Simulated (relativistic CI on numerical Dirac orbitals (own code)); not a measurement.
Radial Dirac CI calculation of Ac IV.

Command:

```sh
python run_levels.py task.json out
```

Input:

```
atom Ac  Z=89  charge=3  electrons=86
nucleus A=227  rms_radius_fm=5.6697
hamiltonian dirac-coulomb  breit=on  qed=on  c_scale=1
orbitals kli  potential=per-configuration
slater_scale 1
correlation none
mixing on
grid step=0.0125 r_max=64.9
scf mixing=0.4 start=green max_iterations=150 tolerance=1e-05 node_fill=0.05
configurations
  [Xe] 4f14 5d10 6s2 6p6
end
```

Output:

```
SCF 1: [Xe] 4f14 5d10 6s2 6p6
 iter      energy (Ha)   residual   last orbital (Ha)
    1    -25706.707444   3.34e+00     -2.68322
    2    -25755.501474   1.13e+00     -1.84478
    3    -25760.741262   2.99e-01     -1.59863
    4    -25761.019520   1.41e-01     -1.65477
    5    -25761.050510   1.89e-02     -1.62802
    6    -25761.048901   7.07e-03     -1.62137
    7    -25761.050349   2.33e-03     -1.62431
    8    -25761.050058   9.19e-05     -1.62374
    9    -25761.050049   6.00e-06     -1.62370
orbital energies (Ha): 5s -10.5233  5p1/2 -8.5038  5p3/2 -6.9550  5d3/2 -4.0093  5d5/2 -3.7863  6s -2.4396  6p1/2 -1.8762  6p3/2 -1.6237
configuration averages (Ha): Dirac-Coulomb, Breit, QED
  6p6                         -25761.050049   33.277418   23.261122
levels: no., configuration, term, J, E (cm-1), weight
   1 6p6                    1S   0                0.0  1.00
lowest total energy -25704.511509 Ha
end: converged
```

Against the reference input this run has: SCF tolerance 1e-05. The reference run ends at -25704.511510 Ha with Breit and QED terms. The change (SCF tolerance 1e-05) leaves the energy and the levels as they were.
